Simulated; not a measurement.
Reactions of BrGaH₂ (`[GaH2][Br]`).

Isolated molecules relaxed with PBE0-D4/def2-TZVP; ΔE leaves out vibrations. CBS: MP2 limit from def2 TZ/QZ plus the TZ coupled-cluster correction, frozen cores. This one scheme is used for every species, atoms too. DFT in def2-TZVPP. B3LYP here is the variant with VWN-RPA as its local correlation; programs differ in this. No spin–orbit coupling; open shells (•) take unrestricted orbitals. Spin–orbit coupling would lower the free atoms: clearly for Br, Ga. Elements past krypton have def2 core potentials. For Br, Ga, I, In outer-core shells are correlated without core-valence functions, so the limit isn't a true one: a few kJ/mol of doubt a bond, and 10 to 20 or more in all where bonds break to atoms. Scalar relativity is left out up to krypton. Each species was taken in one conformer, which may not be the lowest. Close contacts that the SMILES don't draw, and that count in the energies: Ga···F 2.17 Å in `FC([SiH3])[O][GaH][Br]`.

```csv
reaction,r2SCAN-D4 (kJ/mol),B2PLYP (kJ/mol),B3LYP-D4 (kJ/mol),HF/CBS(def2) (kJ/mol),CCSD(T)/CBS(def2) (kJ/mol)
`[GaH2][Br]` + HI → `[GaH2][I]` + HBr,-1,0,0,2,-3
`[GaH2][Br]` + `[SiH3]N[SiH3]` → `[SiH3][N]([SiH3])[GaH2]` + HBr,79,81,77,106,71
`[GaH2][Br]` + `[NH2][In]([NH2])[NH2]` → `[NH2][GaH][Br]` + `[NH2][InH][NH2]`,-56,-53,-53,-54,-51
`[GaH2][Br]` → Br• + Ga• + 2 H•,900,872,870,675,901
`[GaH2][Br]` + `N#COC(F)[SiH3]` → `FC([SiH3])[O][GaH][Br]` + `C#N`,-155,-157,-152,-147,-171
`[GaH2][Br]` → Br• + `[GaH2]`•,415,405,399,312,432
`[GaH2][Br]` + `FC1C=NC1` → `[F][GaH][Br]` + `C1=NCC1`,-170,-174,-166,-168,-172
`[GaH2][Br]` + `CN(C)C=O` → `C[N](C)[GaH][Br]` + `C=O`,36,23,26,28,8
`[GaH2][Br]` + `[NH2][Al]([F])[F]` → `[F][GaH2]` + `[NH2][Al]([F])[Br]`,59,63,62,66,65
`[GaH2][Br]` + `[CH3][Al]([Br])[Br]` → `[Br][GaH][Br]` + `[CH3][AlH][Br]`,37,34,34,31,37
```

Largest T1 diagnostic: 0.015, for `C=O`.

Wall times of runs on species here (2 to 12 atoms): PBE0-D4/def2-TZVPP single point (25 runs), 0.3 to 13 s each on 2 to 4 threads, plus one NVIDIA H100 GPU for 2 of the runs; PBE0-D4/def2-TZVP vibrational analysis (22 runs), 3.5 s to 2.8 min each on 2 to 4 threads, plus one NVIDIA H100 GPU for one of the runs. They ran on various AMD EPYC, Arm Neoverse and Intel Xeon processors (where recorded). Some hosts and some GPUs were shared, so the times are rough. The program was a development build.
